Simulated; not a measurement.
Species: GaSiH₅, charge 0, singlet. GaSiH5 (SMILES [GaH2][SiH3]).
B3LYP-D3(BJ)/def2-TZVP minimum from the program:
```xyz
7

Ga     0.0248    -0.3857    -0.7271
H     -1.2858    -0.5494    -1.5864
H      1.3694    -0.9511    -1.3218
Si    -0.0460     0.7436     1.4157
H     -0.0668     2.2129     1.1837
H      1.1303     0.4382     2.2677
H     -1.2729     0.3954     2.1767
```

Total energies in hartree. Open shells are spin-unrestricted; no spin-orbit coupling. Cores are frozen in correlated methods (noble-gas shells, and filled d and f shells in the p block). No relativity. Where a partner has so few electrons that a lower coupled-cluster level is exact, that level stands in.

```tsv
species	HF/def2-TZVPP	CCSD(T)/def2-TZVPP	HF/def2-QZVPP	CCSD(T)/def2-QZVPP	CCSDT(Q)/def2-TZVPP
1: GaSiH5 (SMILES [SiH3][GaH2])	-2215.07733	-2215.34092	-2215.12712	-2215.40214	-2215.34238
2: Ga (doublet)	-1923.22349	-1923.27127	-1923.26359	-1923.31275	-1923.27156
3: H (doublet)	-0.49981	-0.49981	-0.49998	-0.49998	-0.49981
4: Si (triplet)	-288.85084	-288.92770	-288.85873	-288.93839	-288.92853
```

Task: Work out the atomisation energy (electronic, to ground-state atoms) in kcal/mol: take Hartree-Fock from def2-QZVPP, extrapolate the CCSD(T) correlation energy as X^-3 (X = 3, 4), and add CCSDT(Q) - CCSD(T) in def2-TZVPP. 1 hartree = 627.51 kcal/mol.

Result: 
Species 1: correlation (64·(-0.27502) - 27·(-0.26359))/37 = -0.28336; step -0.00146; E1 = -2215.12712 + (-0.28336) + (-0.00146) = -2215.41194
Species 2: correlation (64·(-0.04916) - 27·(-0.04778))/37 = -0.05017; step -0.00029; E2 = -1923.26359 + (-0.05017) + (-0.00029) = -1923.31405
Species 3: correlation (64·(0.00000) - 27·(0.00000))/37 = 0.00000; step +0.00000; E3 = -0.49998 + (0.00000) + (+0.00000) = -0.49998
Species 4: correlation (64·(-0.07966) - 27·(-0.07686))/37 = -0.08170; step -0.00083; E4 = -288.85873 + (-0.08170) + (-0.00083) = -288.94126
-1·E1 +1·E2 +5·E3 +1·E4 = 0.65673 hartree = 412.1 kcal/mol.
